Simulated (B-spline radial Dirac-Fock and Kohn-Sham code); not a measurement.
# Diagram lines of Ra⁶⁷⁺

System: radium as Ra⁶⁷⁺, [Ar] 3d3.

Input file task.json (cfg lists n, l and occupation; rrms is the nuclear radius in fm):

```json
{"items": [{
  "Z": 88,
  "q": 67,
  "cfg": [[1, 0, 2], [2, 0, 2], [2, 1, 6], [3, 0, 2], [3, 1, 6], [3, 2, 3]],
  "A": 226,
  "rrms": 5.7211,
  "do": ["binding"]
}]}
```

Run with: `python xray_run.py task.json out`

These are calculated numbers from a radial finite-basis atomic code; the model is Dirac-Fock energy differences between relaxed states, corrected for Breit and QED terms. A line energy is the difference of two single-hole energies; the list is a selection of electric-dipole transitions between resolved j subshells. Correlation and solid-state effects are left out.

```tsv
line	energy (keV)	wavelength (Å)
Kβ1	100.918	0.12286
Kβ3	100.126	0.12383
Kα1	88.626	0.13990
Kα2	85.544	0.14494
Lβ3	16.084	0.77086
Lβ4	15.292	0.81079
Lη	14.285	0.86791
Lℓ	11.204	1.1067
```
